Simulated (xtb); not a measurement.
C4H6BF, SMILES C1CCB(F)C=1. All values are semi-empirical tight-binding results from xtb (GFN2-xTB unless named), good for trends rather than for accurate numbers. Geometry: GFN2-xTB. The structure was generated by enumeration, and PubChem lists no compound with its InChIKey, so it may never have been made. One conformer was computed; it need not be the lowest.

Estimate the properties. (Estimate from the structure and the level; the computed values follow.)


```yaml
point_group_as_xtb_finds_it: Cs
orbital_gap: 3.90 eV
dipole_moment: 2.32 D
zero_point_energy: 58.1 kcal/mol
G − E(el) at 298.15 K (modified RRHO): 39.8 kcal/mol
static polarisability (D4 model): 57.0 bohr³
solvation energy, GFN2-xTB/ALPB(water): -1.6 kcal/mol
solvation energy, GFN2-xTB/ALPB(toluene): -4.2 kcal/mol
```

Computed IR lines (harmonic; lines under 4 % of the strongest left out, lines within 3 cm⁻¹ merged):
ν (cm⁻¹): 727 (w), 736 (m), 921 (w), 1121 (m), 1275 (m), 1291 (w), 1362 (vs), 1464 (w), 1610 (m), 2974 (w), 2985 (w), 3007 (w), 3066 (w), 3104 (w) (against the strongest line: vs over 80 %, s over 45 %, m over 15 %, w over 4 %, vw less)
